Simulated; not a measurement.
The numbers below are computed, except where a source is named.
Species: Ts. Configuration: [Rn] 5f14 6d10 7s2 7p5 (a chosen configuration; the ground configuration is not known).

Code: a radial shooting solver on a logarithmic mesh with Libxc functionals. Model: scalar-relativistic Kohn-Sham, TASK exchange with Perdew-Wang LDA correlation, spin-unpolarised, spherical densities, finite nucleus; meta-GGA in the generalised Kohn-Sham scheme; Fermi nuclear charge, rms radius 6.13 fm (estimated from 0.836 A^(1/3) + 0.57 fm).

Energy parts (eV):
part                       energy
total                 -1439347.68
kinetic                1989926.03
electron-nucleus      -3911779.76
Hartree                 502548.70
exchange-correlation    -20042.65

Orbitals (lengths in bohr, moments of r in powers of bohr):
orbital  occ.  eigenvalue (eV)   <1/r>      <r^2>       <r>
1s          2        -217538.5   211.8  0.0001193  0.008966
2s          2        -45389.75   49.94   0.001724   0.03774
2p          6        -32903.59   33.37   0.001901   0.03922
3s          2        -12335.62   17.52    0.01135   0.09924
3p          6        -9021.610   13.09    0.01424    0.1106
3d         10        -7194.887   11.66    0.01230    0.1026
4s          2        -3628.578   7.617    0.05063    0.2116
4p          6        -2556.054   5.991    0.06634    0.2416
4d         10        -1860.602   5.325    0.07180    0.2500
4f         14        -1239.130   4.944    0.06415    0.2362
5s          2        -999.0526   3.620     0.1927    0.4150
5p          6        -637.4393   2.889     0.2652    0.4862
5d         10        -378.1905   2.477     0.3359    0.5448
6s          2        -212.5016   1.698     0.7559    0.8238
5f         14        -143.2179   2.068     0.4519    0.6256
6p          6        -107.2244   1.299      1.180     1.028
6d         10         -32.6372  0.9661      2.081     1.352
7s          2         -26.5585  0.6950      4.013     1.888
7p          5          -6.6211  0.4551      8.878     2.792

The highest occupied level is 7p at -6.621 eV. Summed over all electrons, <r^2> = 95.84 bohr^2, which gives a Langevin (diamagnetic) susceptibility term of -75.9 x 10^-6 cm^3/mol.

Time and hardware: the run behind this took 0.18 s on one thread (processor not recorded).
